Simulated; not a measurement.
Reactions of `CB(F)[SiH2][AlH2]`.

Computed with an electronic-structure code on PBE0-D4/def2-TZVP structures; ΔE is electronic, products minus reactants. CCSD(T)/CBS adds triple-zeta CCSD(T) − MP2 to the extrapolated MP2 energy (def2 sets, frozen cores). This one scheme is used for every species. Double bonds are as drawn, so ΔE can hold a change between cis and trans. Functionals use def2-TZVPP. Elements past krypton have def2 core potentials. For Se, Te outer-core shells are correlated without core-valence functions, which leaves a few kJ/mol of doubt a bond. Scalar relativity is left out up to krypton. Each species was taken in one conformer, which may not be the lowest. Close contacts that the SMILES don't draw, and that count in the energies: Al···Te 2.86 Å in `O=C[Te][SiH2][AlH2]`.

| reaction | r2SCAN-D4 (eV) | HF/CBS(def2) (eV) |
| --- | --- | --- |
| `CB(F)[SiH2][AlH2]` + `BN` → `B[NH][AlH2]` + `CB(F)[SiH3]` | -0.62 | -0.89 |
| `CB(F)[SiH2][AlH2]` + `O=C[Te][SiH3]` → `O=C[Te][SiH2][AlH2]` + `CB(F)[SiH3]` | -0.19 | 0.07 |
| `CB(F)[SiH2][AlH2]` + `C/N=C/[SeH]` → `C/N=C\[Se][AlH2]` + `CB(F)[SiH3]` | -1.09 | -1.13 |
| `CB(F)[SiH2][AlH2]` + `NB(O)F` → `OB(F)[NH][AlH2]` + `CB(F)[SiH3]` | -0.87 | -1.09 |
| `CB(F)[SiH2][AlH2]` + H₂O → `CB(F)[SiH2]O` + `[AlH3]` | -0.55 | -0.94 |
| `CB(F)[SiH2][AlH2]` + H₂Se → `CB(F)[SeH]` + `[AlH2][SiH3]` | -0.86 | -0.95 |
| `CB(F)[SiH2][AlH2]` + CH₃NH₂ → `CN[SiH2][AlH2]` + `CBF` | -0.39 | -0.65 |
| `CB(F)[SiH2][AlH2]` + H₂ → `CBF` + `[AlH2][SiH3]` | -0.27 | -0.75 |
| `CB(F)[SiH2][AlH2]` + `C#C` → `C#C[SiH2]B(C)F` + `[AlH3]` | -0.17 | -0.38 |
| `CB(F)[SiH2][AlH2]` + `C[SiH](N)Cl` → `C[SiH](Cl)[NH][AlH2]` + `CB(F)[SiH3]` | -0.90 | -1.10 |

**Question.** Give the CCSD(T)/CBS values in the same order. (Estimate.)

**Answer.** The program gave: -0.71, -0.20, -1.15, -0.94, -0.59, -0.89, -0.47, -0.36, -0.21, -0.97 eV.

Largest T1 diagnostic: 0.016, for `O=C[Te][SiH3]`.

Wall times of runs on species here (2 to 12 atoms): PBE0-D4/def2-TZVPP single point (24 runs), 0.05 to 5.5 s each on 2 to 4 threads; r2SCAN-D4/def2-TZVPP single point (24 runs), 0.2 to 8 s each on 2 to 4 threads; CCSD(T)/def2-TZVPP single point (24 runs), 0.1 s to 4.6 min each on 2 to 4 threads, plus one NVIDIA H100 GPU for one of the runs; PBE0-D4/def2-TZVP vibrational analysis (16 runs), 0.15 s to 3.6 min each on 2 to 4 threads, plus one NVIDIA H100 GPU for one of the runs. They ran on various AMD EPYC and Arm Neoverse processors (where recorded). Some hosts and some GPUs were shared, and the program was a development build.
